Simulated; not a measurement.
Reactions of `C=C[SiH](O)O[SiH2]O`.

Isolated molecules relaxed with PBE0-D4/def2-TZVP; ΔE leaves out vibrations. CCSD(T)/CBS is the MP2 limit (def2-TZVPP, def2-QZVPP) plus CCSD(T) − MP2 in def2-TZVPP, frozen cores. This one scheme is used for every species. DFT in def2-TZVPP. B3LYP here is the variant with VWN-RPA as its local correlation; programs differ in this. Each species was taken in one conformer, which may not be the lowest.

| reaction | CCSD(T)/CBS(def2) (kJ/mol) |
| --- | --- |
| `C=C[SiH](O)O[SiH2]O` + `O[SiH2]S[SiH2]Cl` → `C=C[SiH](O)S[SiH2]O` + `O[SiH2]O[SiH2]Cl` | -1 |
| `C=C[SiH](O)O[SiH2]O` + `COCN` → `CO[SiH](O)O[SiH2]O` + `C=CCN` | -128 |
| `C=C[SiH](O)O[SiH2]O` + `OC(O)F` → `O[SiH2]OC(O)F` + `C=C[SiH](O)O` | 16 |
| `C=C[SiH](O)O[SiH2]O` + `N[SiH](O)Cl` → `O[SiH2]N[SiH](O)Cl` + `C=C[SiH](O)O` | ? |

Q: Fill in the missing values. (Best estimate.)

A: Computed: `C=C[SiH](O)O[SiH2]O` + `N[SiH](O)Cl` → `O[SiH2]N[SiH](O)Cl` + `C=C[SiH](O)O`: +57.6 kJ/mol.

Largest T1 diagnostic: 0.012, for `C=C[SiH](O)S[SiH2]O`.

Wall times of runs on species here: PBE0-D4/def2-TZVP vibrational analysis (5 runs), 60 s to 2.3 min each. They ran on 2 to 4 threads of Arm Neoverse V1 or Arm Neoverse V2 (where recorded). Some shared hosts; development build.
